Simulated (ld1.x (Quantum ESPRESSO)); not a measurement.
**Building the TM potential for Fr (Z = 87) (BLYP, fully relativistic).**

The input file (ld1.x (Quantum ESPRESSO) 7.5):

```
&input
   title='Fr', zed=87., rel=2, dft='BLYP', iswitch=3,
   config='[Rn] 6d0 7s0.5 7p0.5', rel_dist='average',
   nld=5, rlderiv=4.55, eminld=-2.0, emaxld=5.0, deld=0.02
 /
 &inputp
   pseudotype=2, tm=.true., lloc=-1, rcloc=3.85,
   nlcc=.true., new_core_ps=.true., rcore=3.25,
   file_pseudopw='Fr.UPF', file_wfcaegen='ae.wfc', file_wfcncgen='nc.wfc', file_beta='beta', file_chi='chi'
 /
3
7S  1  0   0.50   0.00  4.20  4.20  0.0
7P  2  1   0.50   0.00  4.20  4.20  0.0
6D  3  2   0.00   0.00  4.20  4.20  0.0
 &test
   configts(1)='6d0 7s0.5 7p0.5'
 /
```

Command:

```bash
ld1.x < Fr.in > Fr.out
```

Resulting log (shortened: banner, matrices, multipoles, cross overlaps and the repeated all-electron block are left out):

```
Program LD1 v.7.5
 classical turning point too close to mesh           7           1           1
 classical turning point too close to mesh           7           1          -2
     --------------------------- All-electron run ----------------------------

     Fr
     dirac relativistic calculation

     atomic number is 87.00
     dft =BLYP   lsd =0 sic =0 latt =0  beta=0.20 tr2=1.0E-14
     Exchange-correlation= BLYP
                           (   1   3   1   3   0   0   0)
     mesh =1287 r(mesh) = 100.39294 a.u. xmin = -7.00 dx = 0.01250
     1 Ry =  13.60569312 eV, c = 137.03599908

     n l j   nl                  e(Ry)          e(Ha)          e(eV)
     Spin orbit split results
     1 0 0.5 1S 1( 2.00)     -7439.5901     -3719.7950   -101220.7792
     2 0 0.5 2S 1( 2.00)     -1359.5946      -679.7973    -18498.2274
     2 1 0.5 2P 1( 2.00)     -1308.3298      -654.1649    -17800.7331
     2 1 1.5 2P 1( 4.00)     -1094.3753      -547.1876    -14889.7341
     3 0 0.5 3S 1( 2.00)      -335.2991      -167.6496     -4561.9767
     3 1 0.5 3P 1( 2.00)      -312.1047      -156.0524     -4246.4012
     3 1 1.5 3P 1( 4.00)      -263.5558      -131.7779     -3585.8590
     4 0 0.5 4S 1( 2.00)       -81.1044       -40.5522     -1103.4818
     4 1 0.5 4P 1( 2.00)       -70.8558       -35.4279      -964.0426
     4 1 1.5 4P 1( 4.00)       -58.5721       -29.2861      -796.9144
     3 2 1.5 3D 1( 4.00)      -226.1849      -113.0925     -3077.4029
     3 2 2.5 3D 1( 6.00)      -216.0729      -108.0364     -2939.8213
     5 0 0.5 5S 1( 2.00)       -16.2620        -8.1310      -221.2551
     5 1 0.5 5P 1( 2.00)       -12.5018        -6.2509      -170.0959
     5 1 1.5 5P 1( 4.00)        -9.8662        -4.9331      -134.2371
     4 2 1.5 4D 1( 4.00)       -42.0667       -21.0333      -572.3465
     4 2 2.5 4D 1( 6.00)       -39.7828       -19.8914      -541.2723
     6 0 0.5 6S 1( 2.00)        -2.1170        -1.0585       -28.8038
     5 2 1.5 5D 1( 4.00)        -4.4584        -2.2292       -60.6595
     5 2 2.5 5D 1( 6.00)        -4.0934        -2.0467       -55.6932
     4 3 2.5 4F 1( 6.00)       -18.2032        -9.1016      -247.6678
     4 3 3.5 4F 1( 8.00)       -17.6432        -8.8216      -240.0484
     6 1 0.5 6P 1( 2.00)        -1.1813        -0.5906       -16.0719
     6 1 1.5 6P 1( 4.00)        -0.8448        -0.4224       -11.4941
     6 2 1.5 6D 1( 0.00)        -0.0445        -0.0222        -0.6048
     6 2 2.5 6D 1( 0.00)        -0.0380        -0.0190        -0.5164
     7 0 0.5 7S 1( 0.50)        -0.1871        -0.0936        -2.5460
     7 1 0.5 7P 1( 0.17)        -0.0748        -0.0374        -1.0183
     7 1 1.5 7P 1( 0.33)        -0.0583        -0.0292        -0.7937
     Averaged results
     1 0     1S 1( 2.00)     -7439.5901     -3719.7950   -101220.7792
     2 0     2S 1( 2.00)     -1359.5946      -679.7973    -18498.2274
     2 1     2P 1( 6.00)     -1165.6934      -582.8467    -15860.0671
     3 0     3S 1( 2.00)      -335.2991      -167.6496     -4561.9767
     3 1     3P 1( 6.00)      -279.7388      -139.8694     -3806.0397
     4 0     4S 1( 2.00)       -81.1044       -40.5522     -1103.4818
     4 1     4P 1( 6.00)       -62.6667       -31.3333      -852.6238
     3 2     3D 1(10.00)      -220.1177      -110.0589     -2994.8540
     5 0     5S 1( 2.00)       -16.2620        -8.1310      -221.2551
     5 1     5P 1( 6.00)       -10.7448        -5.3724      -146.1900
     4 2     4D 1(10.00)       -40.6963       -20.3482      -553.7020
     6 0     6S 1( 2.00)        -2.1170        -1.0585       -28.8038
     5 2     5D 1(10.00)        -4.2394        -2.1197       -57.6797
     4 3     4F 1(14.00)       -17.8832        -8.9416      -243.3139
     6 1     6P 1( 6.00)        -0.9570        -0.4785       -13.0200
     6 2     6D 1( 0.00)        -0.0406        -0.0203        -0.5518
     7 0     7S 1( 0.50)        -0.1871        -0.0936        -2.5460
     7 1     7P 1( 0.50)        -0.0638        -0.0319        -0.8686

     final scf error:  4.5E-15 reached in  26 iterations

     Etot =  -48659.852622 Ry,  -24329.926311 Ha, -662051.022185 eV

     Ekin =   58066.975096 Ry,   29033.487548 Ha,  790041.443733 eV
     Encl = -124296.308577 Ry,  -62148.154288 Ha,-1691137.430814 eV
     Eh   =   18437.863531 Ry,    9218.931765 Ha,  250859.913044 eV
     Exc  =    -868.382672 Ry,    -434.191336 Ha,  -11814.948148 eV

     normalization and overlap integrals

     s(1S/1S) =  1.000000  <r> =   0.0148  <r2> =    0.0003  r(max) =   0.0090
     s(2S/2S) =  1.000000  <r> =   0.0614  <r2> =    0.0045  r(max) =   0.0528
     s(2P/2P) =  1.000000  <r> =   0.0501  <r2> =    0.0032  r(max) =   0.0386
     s(2P/2P) =  1.000000  <r> =   0.0597  <r2> =    0.0043  r(max) =   0.0466
     s(3S/3S) =  1.000000  <r> =   0.1598  <r2> =    0.0294  r(max) =   0.1491
     s(3P/3P) =  1.000000  <r> =   0.1506  <r2> =    0.0265  r(max) =   0.1383
     s(3P/3P) =  1.000000  <r> =   0.1679  <r2> =    0.0328  r(max) =   0.1548
     s(4S/4S) =  1.000000  <r> =   0.3499  <r2> =    0.1384  r(max) =   0.3317
     s(4P/4P) =  1.000000  <r> =   0.3495  <r2> =    0.1392  r(max) =   0.3276
     s(4P/4P) =  1.000000  <r> =   0.3850  <r2> =    0.1684  r(max) =   0.3621
     s(3D/3D) =  1.000000  <r> =   0.1453  <r2> =    0.0248  r(max) =   0.1205
     s(3D/3D) =  1.000000  <r> =   0.1505  <r2> =    0.0264  r(max) =   0.1236
     s(5S/5S) =  1.000000  <r> =   0.7503  <r2> =    0.6298  r(max) =   0.7023
     s(5P/5P) =  1.000000  <r> =   0.7891  <r2> =    0.7001  r(max) =   0.7291
     s(5P/5P) =  1.000000  <r> =   0.8720  <r2> =    0.8548  r(max) =   0.8058
     s(4D/4D) =  1.000000  <r> =   0.3850  <r2> =    0.1710  r(max) =   0.3531
     s(4D/4D) =  1.000000  <r> =   0.3960  <r2> =    0.1807  r(max) =   0.3621
     s(6S/6S) =  1.000000  <r> =   1.7643  <r2> =    3.4928  r(max) =   1.5826
     s(5D/5D) =  1.000000  <r> =   1.0171  <r2> =    1.1815  r(max) =   0.8906
     s(5D/5D) =  1.000000  <r> =   1.0501  <r2> =    1.2599  r(max) =   0.9246
     s(4F/4F) =  1.000000  <r> =   0.3945  <r2> =    0.1840  r(max) =   0.3116
     s(4F/4F) =  1.000000  <r> =   0.4002  <r2> =    0.1892  r(max) =   0.3156
     s(6P/6P) =  1.000000  <r> =   2.0543  <r2> =    4.7857  r(max) =   1.7711
     s(6P/6P) =  1.000000  <r> =   2.3542  <r2> =    6.3071  r(max) =   2.0069
     s(6D/6D) =  1.000000  <r> =   6.2318  <r2> =   49.8558  r(max) =   3.8927
     s(6D/6D) =  1.000000  <r> =   6.8064  <r2> =   59.3757  r(max) =   4.2486
     s(7S/7S) =  1.000000  <r> =   5.3444  <r2> =   32.5902  r(max) =   4.4664
     s(7P/7P) =  1.000000  <r> =   7.6569  <r2> =   67.7092  r(max) =   6.2594
     s(7P/7P) =  1.000000  <r> =   8.7802  <r2> =   88.6910  r(max) =   7.2724

     ------------------------ End of All-electron run ------------------------

     --------------------- Generating NC pseudopotential ---------------------

      Generating local potential from pseudized AE potential:
      Matching radius rcloc =   3.8500

      Local pseudo, rcloc= 3.893 Estimated cut-off energy=     1.61 Ry

      Computing core charge for nlcc:

       r > 3.27 : true rho core
      Core charge pseudized with two Bessel functions
      Integrated core pseudo-charge :   9.02

     Fully relativistic calculation: |psi|^2

     Wfc 7S LC norm =  0.99998072 SC norm =  0.00001838 missing  0.00000090

     Wfc 7P LC norm =  0.99999141 SC norm =  0.00000842 missing  0.00000017

     Wfc 7P LC norm =  0.99999348 SC norm =  0.00000554 missing  0.00000099

     Wfc 6D LC norm =  0.99998446 SC norm =  0.00001534 missing  0.00000019

     Wfc 6D LC norm =  0.99998728 SC norm =  0.00001082 missing  0.00000190

      Wfc   7S  rcut= 4.196  Using Troullier-Martins method

      Wfc   7P  rcut= 4.196  Using Troullier-Martins method

      Wfc   7P  rcut= 4.196  Using Troullier-Martins method

      Wfc   6D  rcut= 4.196  Using Troullier-Martins method

      Wfc   6D  rcut= 4.196  Using Troullier-Martins method

     ------------------- End of pseudopotential generation -------------------

 classical turning point too close to mesh           7           1           1
 classical turning point too close to mesh           7           1          -2
     Computing logarithmic derivative in   4.55107
     Computing logarithmic derivative in   4.55107
     Computing the partial wave expansion
     R is outside the sphere for l=    0 j= 0.50
     R is outside the sphere for l=    1 j= 0.50
     R is outside the sphere for l=    1 j= 1.50
     R is outside the sphere for l=    2 j= 1.50
     R is outside the sphere for l=    2 j= 2.50

     ---------------------- Testing the pseudopotential ----------------------

     Fr
     dirac relativistic calculation

     atomic number is 87.00   valence charge is  1.00
     dft =BLYP   lsd =0 sic =0 latt =0  beta=0.20 tr2=1.0E-14
     mesh =1287 r(mesh) = 100.39294 xmin = -7.00 dx = 0.01250

     n l  j  nl             e AE (Ry)       e PS (Ry)    De AE-PS (Ry)
     3 2 1.5 6D   1( 0.00)       -0.04445       -0.04445       -0.00000
     3 2 2.5 6D   1( 0.00)       -0.03796       -0.03796        0.00000
     1 0 0.5 7S   1( 0.50)       -0.18713       -0.18713        0.00000
     2 1 0.5 7P   1( 0.17)       -0.07484       -0.07484       -0.00000
     2 1 1.5 7P   1( 0.33)       -0.05834       -0.05834       -0.00000

     eps = 5.8E-15  iter =  6

     Etot =  -48659.852622 Ry,  -24329.926311 Ha, -662051.022185 eV
     Etotps =    -6.953652 Ry,      -3.476826 Ha,     -94.609262 eV

     Ekin =       0.107027 Ry,       0.053513 Ha,       1.456175 eV
     Encl =      -0.359319 Ry,      -0.179659 Ha,      -4.888782 eV
     Ehrt =       0.132501 Ry,       0.066251 Ha,       1.802775 eV
     Ecxc =      -6.904890 Ry,      -3.452445 Ha,     -93.945809 eV
     (Ecc =      -6.714323 Ry,      -3.357162 Ha,     -91.353022 eV)
     Epseu=       0.071028 Ry,       0.035514 Ha,       0.966380 eV

     ---------------------- End of pseudopotential test ----------------------
```

Generation and configuration tests took about 3.3 s on one core of a shared server CPU.

Transferability test of the new file with ld1.x, input:

```
&input
   title='Fr', zed=87., rel=2, dft='BLYP', iswitch=2,
   config='[Rn] 6d0 7s0.5 7p0.5', rel_dist='average'
 /
 &test
   file_pseudo='Fr.UPF', nconf=6,
   configts(1)='6d0 7s0.5 7p0.5',
   configts(2)='6d0 7s1 7p0',
   configts(3)='6d0 7s0.5 7p0',
   configts(4)='6d0 7s0 7p1',
   configts(5)='6d0.5 7s0.5 7p0',
   configts(6)='6d1 7s0 7p0'
 /
```

```bash
ld1.x < Fr.test.in > Fr.test.out
```

Pseudopotential blocks of its output, shortened (energy terms left out; the distinct warnings before each block abridged to one line each):

```
     ---------------------- Testing the pseudopotential ----------------------

     n l  j  nl             e AE (Ry)       e PS (Ry)    De AE-PS (Ry)
     3 2 1.5 6D   1( 0.00)       -0.04445       -0.04445       -0.00000
     3 2 2.5 6D   1( 0.00)       -0.03796       -0.03796        0.00000
     1 0 0.5 7S   1( 0.50)       -0.18713       -0.18713        0.00000
     2 1 0.5 7P   1( 0.17)       -0.07484       -0.07484       -0.00000
     2 1 1.5 7P   1( 0.33)       -0.05834       -0.05834       -0.00000

     eps = 2.1E-15  iter =  5

     Etot =  -48659.852622 Ry,  -24329.926311 Ha, -662051.022186 eV
     Etotps =    -6.953652 Ry,      -3.476826 Ha,     -94.609262 eV

     ---------------------- End of pseudopotential test ----------------------

          BEWARE! Errors in PS-KS equations
     Warning: n=1, l=0 expected 0 nodes, found 1
     Warning: n=2, l=1 expected 0 nodes, found 1
     Warning: n=3, l=2 expected 0 nodes, found 1
     ---------------------- Testing the pseudopotential ----------------------

     n l  j  nl             e AE (Ry)       e PS (Ry)    De AE-PS (Ry)
     3 2 1.5 6D   1( 0.00)       -0.01410       -0.01410        0.00000
     3 2 2.5 6D   1( 0.00)       -0.00954       -0.00954        0.00000
     1 0 0.5 7S   1( 1.00)       -0.15551       -0.25575        0.10024  !
     2 1 0.5 7P   1( 0.00)       -0.05019       -0.06524        0.01506  !
     2 1 1.5 7P   1( 0.00)       -0.03563       -0.03563        0.00000

     eps = 1.0E-15  iter = 19

     Etot =  -48659.912046 Ry,  -24329.956023 Ha, -662051.830696 eV
     Etotps =    -6.970072 Ry,      -3.485036 Ha,     -94.832667 eV
     dEtot_ae =      -0.059424 Ry
     dEtot_ps =      -0.016420 Ry,   Delta E=      -0.043004 Ry

     ---------------------- End of pseudopotential test ----------------------

          ---------------------- Testing the pseudopotential ----------------------

     n l  j  nl             e AE (Ry)       e PS (Ry)    De AE-PS (Ry)
     3 2 1.5 6D   1( 0.00)       -0.15028       -0.14955       -0.00073
     3 2 2.5 6D   1( 0.00)       -0.14050       -0.13983       -0.00067
     1 0 0.5 7S   1( 0.50)       -0.29602       -0.29555       -0.00047
     2 1 0.5 7P   1( 0.00)       -0.16473       -0.16443       -0.00031
     2 1 1.5 7P   1( 0.00)       -0.13987       -0.14011        0.00024

     eps = 4.9E-15  iter =  9

     Etot =  -48659.799768 Ry,  -24329.899884 Ha, -662050.303075 eV
     Etotps =    -6.900857 Ry,      -3.450428 Ha,     -93.890938 eV
     dEtot_ae =       0.052854 Ry
     dEtot_ps =       0.052796 Ry,   Delta E=       0.000058 Ry

     ---------------------- End of pseudopotential test ----------------------

          ---------------------- Testing the pseudopotential ----------------------

     n l  j  nl             e AE (Ry)       e PS (Ry)    De AE-PS (Ry)
     3 2 1.5 6D   1( 0.00)       -0.07208       -0.07148       -0.00060
     3 2 2.5 6D   1( 0.00)       -0.06375       -0.06317       -0.00058
     1 0 0.5 7S   1( 0.00)       -0.21404       -0.21371       -0.00033
     2 1 0.5 7P   1( 0.33)       -0.09522       -0.09465       -0.00057
     2 1 1.5 7P   1( 0.67)       -0.07646       -0.07601       -0.00045

     eps = 7.2E-16  iter = 11

     Etot =  -48659.788869 Ry,  -24329.894434 Ha, -662050.154781 eV
     Etotps =    -6.889883 Ry,      -3.444942 Ha,     -93.741637 eV
     dEtot_ae =       0.063753 Ry
     dEtot_ps =       0.063769 Ry,   Delta E=      -0.000016 Ry

     ---------------------- End of pseudopotential test ----------------------

          Warning: convergence not achieved
     ---------------------- Testing the pseudopotential ----------------------

     n l  j  nl             e AE (Ry)       e PS (Ry)    De AE-PS (Ry)
     3 2 1.5 6D   1( 0.20)       -0.03110       -0.03398        0.00288
     3 2 2.5 6D   1( 0.30)       -0.02591       -0.02872        0.00281
     1 0 0.5 7S   1( 0.50)       -0.17283       -0.17617        0.00334
     2 1 0.5 7P   1( 0.00)       -0.06489       -0.06786        0.00297
     2 1 1.5 7P   1( 0.00)       -0.04999       -0.05275        0.00276

     eps = 3.7E-05  iter =201

     Etot =  -48659.839906 Ry,  -24329.919953 Ha, -662050.849170 eV
     Etotps =    -6.945301 Ry,      -3.472651 Ha,     -94.495637 eV
     dEtot_ae =       0.012716 Ry
     dEtot_ps =       0.008351 Ry,   Delta E=       0.004365 Ry

     ---------------------- End of pseudopotential test ----------------------

          ---------------------- Testing the pseudopotential ----------------------

     n l  j  nl             e AE (Ry)       e PS (Ry)    De AE-PS (Ry)
     3 2 1.5 6D   1( 0.40)       -0.04149       -0.04140       -0.00008
     3 2 2.5 6D   1( 0.60)       -0.03574       -0.03578        0.00004
     1 0 0.5 7S   1( 0.00)       -0.18343       -0.18367        0.00023
     2 1 0.5 7P   1( 0.00)       -0.07385       -0.07428        0.00043
     2 1 1.5 7P   1( 0.00)       -0.05848       -0.05885        0.00037

     eps = 1.8E-16  iter = 11

     Etot =  -48659.767318 Ry,  -24329.883659 Ha, -662049.861560 eV
     Etotps =    -6.868192 Ry,      -3.434096 Ha,     -93.446514 eV
     dEtot_ae =       0.085304 Ry
     dEtot_ps =       0.085460 Ry,   Delta E=      -0.000156 Ry

     ---------------------- End of pseudopotential test ----------------------
```
